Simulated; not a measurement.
The O6–H7 bond of AlH5O2 (SMILES O.[OH][AlH2]) is stretched (multiplicity 1, the rest rigid).
Geometry at rest (charge 0, multiplicity 1):
```xyz
8

Al     0.63693    -0.33807    -0.21650
H      1.18158    -1.61422     0.54739
H      1.63709     0.67314    -0.92460
O     -0.97879    -0.43239    -0.86835
H     -1.40640    -1.25386    -1.10929
O     -0.12701     0.91550     1.16271
H     -1.04336     0.90074     0.82910
H      0.19749     1.82425     1.11703
```

Frozen-core correlation.

The values were computed with Gaussian orbitals.

Energies above the point at 0.975 Å (the B3LYP-D3(BJ) bond length), FIC-MRCISD+Q on CASSCF(4,3)/cc-pV(T+d)Z (kcal/mol): 5.81 at 0.878 Å; 4.92 at 1.073 Å; 131.42 at 3.121 Å.

Q: Take the last value as the depth D of a Morse curve D(1 − e^(−a(R − R₀)))², fit a and R₀ to the two near points, and test it at 1.317 and 1.707 Å.

A: 
With D = 131.4, both near points (counted from the curve's value at 0.975 Å) are met by a = 2.09 Å⁻¹ and R₀ = 0.969 Å, so k = 2Da² = 1146 kcal/(mol Å²). The curve then gives 34.9 and 81.1 kcal/mol; the level itself gives 34.2 and 83.0, so Morse is off by 0.7 and -1.9.

Doubts at one or more of the structures used: active orbitals that take no part (FIC-MRCISD+Q on CASSCF(4,3)/cc-pV(T+d)Z).
